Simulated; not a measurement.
Cost and error against full CI for [BFH]+ (multiplicity 1, 20 basis functions): one start relaxed (with any descent from a saddle) and its vibrations computed at each level with the program in 6-31G; correlated levels with the program's default frozen cores. Costs are ratios of processor time on one shared machine, given to one figure, and levels within a factor of 2 count as equal; they include the program's searches for a lower electronic state, finite-difference vibrations and, for the cheapest levels, a share of start-up time; FCI started from a pre-relaxed geometry, so its cost is a lower bound. The cheapest run took about 4 core-seconds; the ratios of the correlated levels grow steeply with the size of the molecule.

End geometry at FCI (restricted):

```xyz
3

B     -0.0288    -0.0010    -0.0007
F      1.2386     0.0443     0.0314
H     -1.2098    -0.0432    -0.0307
```
Charge +1, spin multiplicity 1.

```tsv
level	relative cost	geometry steps	largest bond-length error (Å)	mean absolute wavenumber error, modes matched by rank (cm⁻¹)
HF	1	5	0.021	105
MP2	1	5	0.008	37
PBE	2	5	0.005	15
FCI	1000	3	zero by definition	zero by definition
```

FCI costs about 1000 times the cheapest level here. Below it, the mean wavenumber error runs from 15 cm⁻¹ (PBE) to 105 cm⁻¹ (HF).

Full CI is exact within this basis and frozen core, and small bases are far from the limit.

FCI: Full CI is exact only within this basis and frozen core, and gives the lowest state of the symmetry of its starting determinant.
